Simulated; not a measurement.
A set of 12 reactions (group exchange), with CCSD(T)/CBS values in kJ/mol:

```
                                                                       reaction      ΔE
                                 `C[CH](C)[InH2]` + `BO` → `CC(C)BO` + `[InH3]`   -27.2
                                            `CBCN` + `OCCCS` → `CBCCO` + `NCCS`   -13.2
                              `C=CCCCCCCCCCC` + `CCl` → `CCCCCCCCCl` + `C=CCCC`   -16.6
                 `CC[CH2][AlH][F]` + `Cc1ccccc1` → `CCCCc1ccccc1` + `[F][AlH2]`    30.3
                                  `C=C(F)BCl` + `OCBCl` → `OCBBCl` + `C=C(F)Cl`   204.8
`[SiH3][SiH]1O[CH2][AlH]1` + `CC(=O)F` → `CC(=O)[SiH3]` + `F[SiH]1O[CH2][AlH]1`  -116.0
                          `CC(C)(C)O[Si]Cl` + CH₃NH₂ → `N[Si]Cl` + `COC(C)(C)C`    41.0
                   `[OH][AlH][Cl]` + `CO/C=C/F` → `C[O][Al]([OH])[Cl]` + `C=CF`  -198.1
                                                  `BCBCC` + CH₄ → `CBCC` + `BC`    20.8
                                        `CCCC(C)=O` + `C#C` → `C#CCCC` + `CC=O`     5.9
           `[OH][GeH2][NH]CF` + `O[SiH2]OCF` → `O[SiH2][O][GeH2][OH]` + `FCNCF`   -54.1
                                      `CBCN` + `CCC(O)=S` → `CBCC(O)=S` + `CCN`   -16.9
```

Calculated with an electronic-structure code (gas phase, PBE0-D4/def2-TZVP geometries, no zero-point term in ΔE). CBS: MP2 limit from def2 TZ/QZ plus the TZ coupled-cluster correction, frozen cores. This one scheme is used for every species. DFT in def2-TZVPP. B3LYP here is the variant with VWN-RPA as its local correlation; programs differ in this. def2 core potentials past Kr. For Ge, In outer-core shells are correlated without core-valence functions, which leaves a few kJ/mol of doubt a bond. Scalar relativity is left out up to krypton. One conformer a species, not always the lowest. Close contacts that the SMILES don't draw, and that count in the energies: B···O 1.69 Å in `OCBBCl`.

Question: Give the mean, mean absolute and largest difference (level minus CCSD(T)/CBS, kJ/mol) for: PBE-D4, r2SCAN-D4, PBE0-D4, B3LYP-D4, ωB97X-V, PBE, r2SCAN, B3LYP, SCS-MP2/def2-TZVPP, CCSD/def2-TZVPP, CCSD(T)/def2-TZVPP, MP2/def2-QZVPP, MP2/CBS(def2), CCSD/CBS(def2). (Estimate.)

Answer: The calculation gave: 
```tsv
level	mean	mean absolute	largest
PBE-D4	2.2	8.6	31.7
r2SCAN-D4	0.2	5.8	21.0
PBE0-D4	1.3	6.7	28.7
B3LYP-D4	1.0	3.9	9.7
ωB97X-V	0.2	4.6	15.1
PBE	0.6	10.8	31.1
r2SCAN	-0.4	6.7	20.7
B3LYP	-1.3	7.1	-20.1
SCS-MP2/def2-TZVPP	-1.4	1.9	-4.7
CCSD/def2-TZVPP	-0.9	2.3	-7.7
CCSD(T)/def2-TZVPP	-0.1	2.0	7.6
MP2/def2-QZVPP	-0.7	2.6	-6.1
MP2/CBS(def2)	-0.5	2.9	-7.3
CCSD/CBS(def2)	-0.8	2.0	5.1
```

The largest T1 diagnostic in the set is 0.015, for `CBCC(O)=S` (customary mark 0.02).

CCSD(T)/CBS is a level of theory with its own doubt, and the functionals carry their triple-zeta basis error, so these figures describe this set and don't rank the functionals.

Wall times of runs on species here (4 to 36 atoms): PBE-D4/def2-TZVPP single point (47 runs), 0.3 to 17 s each on 2 to 11 threads, plus one NVIDIA H100 GPU for 7 of the runs; B3LYP-D4/def2-TZVPP single point (47 runs), 0.4 to 16 s each on 2 to 11 threads, plus one NVIDIA H100 GPU for 7 of the runs; PBE0-D4/def2-TZVP relaxation (47 runs), 0.85 s to 2.8 min each on 2 to 11 threads, plus one NVIDIA H100 GPU for 9 of the runs; PBE0-D4/def2-TZVP vibrational analysis (29 runs), 1.7 s to 10 min each on 2 to 4 threads, plus one NVIDIA H100 GPU for 2 of the runs. They ran on various AMD EPYC, Arm Neoverse and Intel Xeon processors (where recorded). Some hosts and some GPUs were shared, and the program was a development build.
